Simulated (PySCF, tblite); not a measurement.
Isomers of C5H16Si3. Calculated harmonic vibrations of the isolated species, GFN2-xTB (tblite), most abundant isotopes, no scaling. Errors from tens to a few hundred cm⁻¹ against measured bands are possible. Modes of hydrogen on silicon can be 10 to 20 % off. One conformer each.

Electronic energies: PBE0/pcSseg-1 single points on the GFN2-xTB geometries (PySCF, gas phase).

```
                          SMILES  electronic energy, lowest = 0 (kcal/mol)
  C=C[C@H]([SiH3])C[SiH2]C[SiH3]                                      18.4
      C=C(C)[SiH2]C[SiH2]C[SiH3]                                       2.3
   [SiH3]C([SiH3])([SiH3])C1CCC1                                      24.8
CCC[Si@H]1[SiH2][C@@H](C)[SiH2]1                                       0.0
```

**Question.** How do GFN2-xTB zero-point energies change the relative energies?

**Answer.** 
```json
{"SMILES": "CCC[Si@H]1[SiH2][C@@H](C)[SiH2]1", "ZPE (kcal/mol)": "118.2", "of it from modes above 1550 cm⁻¹": "62.4", "electronic (kcal/mol)": "0.0", "with ZPE, lowest = 0 (kcal/mol)": "3.5", "lowest mode (cm⁻¹)": "12", "rings": "1"}
{"SMILES": "C=C(C)[SiH2]C[SiH2]C[SiH3]", "ZPE (kcal/mol)": "112.5", "of it from modes above 1550 cm⁻¹": "63.4", "electronic (kcal/mol)": "2.3", "with ZPE, lowest = 0 (kcal/mol)": "0.0", "lowest mode (cm⁻¹)": "17", "rings": "0"}
{"SMILES": "C=C[C@H]([SiH3])C[SiH2]C[SiH3]", "ZPE (kcal/mol)": "111.6", "of it from modes above 1550 cm⁻¹": "62.3", "electronic (kcal/mol)": "18.4", "with ZPE, lowest = 0 (kcal/mol)": "15.2", "lowest mode (cm⁻¹)": "9i", "rings": "0"}
{"SMILES": "[SiH3]C([SiH3])([SiH3])C1CCC1", "ZPE (kcal/mol)": "112.6", "of it from modes above 1550 cm⁻¹": "58.8", "electronic (kcal/mol)": "24.8", "with ZPE, lowest = 0 (kcal/mol)": "22.7", "lowest mode (cm⁻¹)": "36", "rings": "1"}
```

The zero-point energies span 6.6 kcal/mol, from `C=C[C@H]([SiH3])C[SiH2]C[SiH3]` to `CCC[Si@H]1[SiH2][C@@H](C)[SiH2]1`. Slightly imaginary modes are left out of the zero-point energy: `C=C[C@H]([SiH3])C[SiH2]C[SiH3]` 9.3i cm⁻¹. With it `C=C(C)[SiH2]C[SiH2]C[SiH3]` becomes the lowest.

**Question.** And how do the electronic energies of GFN2-xTB itself compare?

**Answer.** `CCC[Si@H]1[SiH2][C@@H](C)[SiH2]1` 23.0; `C=C(C)[SiH2]C[SiH2]C[SiH3]` 20.0; `C=C[C@H]([SiH3])C[SiH2]C[SiH3]` 16.3; `[SiH3]C([SiH3])([SiH3])C1CCC1` 0.0 kcal/mol, lowest = 0. Against the energies above, taken from the same isomer `CCC[Si@H]1[SiH2][C@@H](C)[SiH2]1`, the largest difference is 47.8 kcal/mol.

Wall-clock times with 24 atoms in the input: PBE0/pcSseg-1 NMR shielding in PySCF (4 runs), 62 s to 2 min each. They ran on one thread of Arm Neoverse N1 or Arm Neoverse V1. The times give a sense of scale. The hosts were shared with other jobs.
